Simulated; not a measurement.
Born–Oppenheimer molecular dynamics of C$_{3}$H$_{8}$AlBSi (14 atoms, charge 0, multiplicity 1). It starts from a relaxed structure.

Computed with RKS r2SCAN-D4/STO-3G.

- ensemble: NVT, Nosé–Hoover chain
- time step: 0.5 fs
- steps asked: 276
- set temperature: 300 K
- thermostat: time constant 300 fs, chain length 1
- temperature schedule: 69 steps to 300 K, then 206 steps to 75 K
- seed: 50403

Frames 5 fs apart, positions in Å.

Velocities at 25.0 fs (Å/ps):

```
B -0.82 -0.38 3.04
Al 0.44 0.73 -0.78
C 2.11 -0.87 -3.03
C 0.80 -5.95 -0.50
C -1.01 2.54 2.52
Si 0.17 -0.15 -0.40
H 7.20 4.62 13.20
H -17.63 9.08 -0.92
H -6.47 -7.55 1.60
H 2.50 6.38 1.44
H -9.38 24.72 -9.07
H 14.71 4.31 10.02
H -2.45 7.74 -17.70
H -18.80 -9.50 12.88
```

```xyz
14
Properties=species:S:1:pos:R:3 time_fs=25.0 energy_less_start_eV=0.268 T=128
B -0.544 -3.257 0.207
Al -0.359 -1.246 0.241
C 1.070 0.063 0.541
C 0.298 1.300 -0.043
C 0.971 2.227 -0.732
Si -1.524 0.735 -0.022
H -0.386 -3.919 1.197
H -0.988 -3.861 -0.731
H 1.081 0.204 1.639
H 2.079 -0.015 0.108
H 0.545 3.115 -1.276
H 2.063 2.296 -0.712
H -2.161 1.094 -1.264
H -2.361 1.273 1.020
14
Properties=species:S:1:pos:R:3 time_fs=30.0 energy_less_start_eV=0.258 T=135
B -0.553 -3.260 0.224
Al -0.356 -1.241 0.237
C 1.072 0.058 0.526
C 0.305 1.269 -0.049
C 0.967 2.255 -0.722
Si -1.525 0.733 -0.026
H -0.360 -3.867 1.192
H -1.021 -3.798 -0.689
H 1.111 0.153 1.631
H 2.110 0.006 0.167
H 0.509 3.084 -1.230
H 2.072 2.274 -0.680
H -2.165 1.120 -1.312
H -2.407 1.235 1.063
14
Properties=species:S:1:pos:R:3 time_fs=35.0 energy_less_start_eV=0.259 T=135
B -0.567 -3.244 0.244
Al -0.352 -1.235 0.231
C 1.070 0.048 0.515
C 0.320 1.259 -0.066
C 0.958 2.265 -0.691
Si -1.528 0.730 -0.033
H -0.332 -3.892 1.211
H -1.020 -3.818 -0.690
H 1.165 0.117 1.620
H 2.133 -0.006 0.232
H 0.393 3.094 -1.208
H 2.051 2.249 -0.716
H -2.145 1.115 -1.245
H -2.331 1.218 1.028
14
Properties=species:S:1:pos:R:3 time_fs=40.0 energy_less_start_eV=0.176 T=188
B -0.581 -3.223 0.265
Al -0.349 -1.228 0.225
C 1.079 0.030 0.515
C 0.329 1.256 -0.079
C 0.937 2.271 -0.659
Si -1.522 0.721 -0.041
H -0.337 -3.911 1.189
H -0.967 -3.850 -0.655
H 1.118 0.136 1.619
H 2.124 -0.056 0.183
H 0.390 3.049 -1.139
H 2.034 2.308 -0.801
H -2.211 1.142 -1.282
H -2.280 1.302 1.091
14
Properties=species:S:1:pos:R:3 time_fs=45.0 energy_less_start_eV=0.215 T=164
B -0.593 -3.210 0.282
Al -0.349 -1.224 0.218
C 1.090 0.012 0.516
C 0.324 1.235 -0.074
C 0.929 2.284 -0.643
Si -1.516 0.714 -0.049
H -0.371 -3.888 1.205
H -0.902 -3.855 -0.643
H 1.071 0.180 1.609
H 2.103 -0.117 0.114
H 0.337 3.125 -1.117
H 2.000 2.395 -0.846
H -2.243 1.141 -1.233
H -2.167 1.365 1.082
14
Properties=species:S:1:pos:R:3 time_fs=50.0 energy_less_start_eV=0.210 T=167
B -0.597 -3.204 0.293
Al -0.352 -1.223 0.213
C 1.090 -0.003 0.511
C 0.324 1.216 -0.072
C 0.910 2.310 -0.644
Si -1.508 0.711 -0.056
H -0.435 -3.833 1.299
H -0.855 -3.841 -0.681
H 1.155 0.178 1.601
H 2.111 -0.151 0.131
H 0.317 3.108 -1.034
H 2.001 2.430 -0.787
H -2.264 1.143 -1.191
H -2.067 1.399 1.066
14
Properties=species:S:1:pos:R:3 time_fs=55.0 energy_less_start_eV=0.241 T=148
B -0.594 -3.208 0.301
Al -0.358 -1.226 0.212
C 1.089 -0.012 0.505
C 0.340 1.225 -0.089
C 0.886 2.310 -0.637
Si -1.497 0.709 -0.059
H -0.561 -3.736 1.327
H -0.797 -3.820 -0.655
H 1.275 0.130 1.591
H 2.121 -0.148 0.148
H 0.242 3.160 -1.010
H 1.976 2.450 -0.658
H -2.298 1.171 -1.230
H -2.057 1.416 1.130
14
Properties=species:S:1:pos:R:3 time_fs=60.0 energy_less_start_eV=0.207 T=170
B -0.589 -3.201 0.307
Al -0.367 -1.235 0.213
C 1.103 -0.013 0.501
C 0.349 1.229 -0.106
C 0.864 2.320 -0.628
Si -1.489 0.716 -0.061
H -0.713 -3.727 1.386
H -0.742 -3.905 -0.654
H 1.280 0.104 1.585
H 2.104 -0.144 0.054
H 0.270 3.119 -1.002
H 1.944 2.513 -0.569
H -2.241 1.163 -1.176
H -2.054 1.322 1.095
14
Properties=species:S:1:pos:R:3 time_fs=65.0 energy_less_start_eV=0.194 T=179
B -0.593 -3.207 0.314
Al -0.373 -1.244 0.216
C 1.120 -0.009 0.486
C 0.338 1.210 -0.106
C 0.867 2.342 -0.614
Si -1.477 0.721 -0.061
H -0.849 -3.705 1.321
H -0.642 -3.961 -0.557
H 1.250 0.131 1.577
H 2.069 -0.156 -0.042
H 0.233 3.155 -1.076
H 1.941 2.603 -0.544
H -2.246 1.191 -1.224
H -2.126 1.254 1.147
14
Properties=species:S:1:pos:R:3 time_fs=70.0 energy_less_start_eV=0.186 T=185
B -0.604 -3.218 0.322
Al -0.377 -1.252 0.219
C 1.120 -0.004 0.462
C 0.331 1.211 -0.106
C 0.869 2.366 -0.596
Si -1.470 0.726 -0.063
H -0.981 -3.709 1.351
H -0.500 -4.034 -0.548
H 1.312 0.171 1.534
H 2.088 -0.170 -0.041
H 0.248 3.091 -1.085
H 1.933 2.630 -0.578
H -2.227 1.200 -1.218
H -2.168 1.195 1.142
14
Properties=species:S:1:pos:R:3 time_fs=75.0 energy_less_start_eV=0.205 T=173
B -0.622 -3.248 0.334
Al -0.376 -1.259 0.222
C 1.110 -0.003 0.437
C 0.344 1.246 -0.109
C 0.865 2.367 -0.571
Si -1.470 0.726 -0.066
H -1.066 -3.676 1.321
H -0.349 -4.011 -0.506
H 1.403 0.189 1.492
H 2.103 -0.165 -0.014
H 0.202 3.115 -1.083
H 1.954 2.584 -0.640
H -2.204 1.201 -1.188
H -2.162 1.174 1.092
14
Properties=species:S:1:pos:R:3 time_fs=80.0 energy_less_start_eV=0.190 T=183
B -0.636 -3.270 0.348
Al -0.373 -1.264 0.224
C 1.108 -0.001 0.420
C 0.352 1.266 -0.098
C 0.868 2.387 -0.568
Si -1.469 0.721 -0.071
H -1.167 -3.711 1.308
H -0.216 -4.007 -0.474
H 1.389 0.176 1.471
H 2.076 -0.157 -0.094
H 0.233 3.148 -0.980
H 1.938 2.519 -0.684
H -2.242 1.230 -1.242
H -2.181 1.242 1.138
```

Of the whole run (138 fs, mean temperature of the second half 152 K): The conserved energy stayed within 0.21 meV per atom of its start (net change 0.12 meV per atom), so the integration is sound. The schedule's set-point averaged 149 K over the second half and the system 152 K. A run of 0.14 ps of so small a system gives no equilibrium averages. Limits of this set-up: minimal basis.

The run took 14 min on 1 thread of Arm Neoverse V2, on a shared host, peak memory 0.1 GiB.
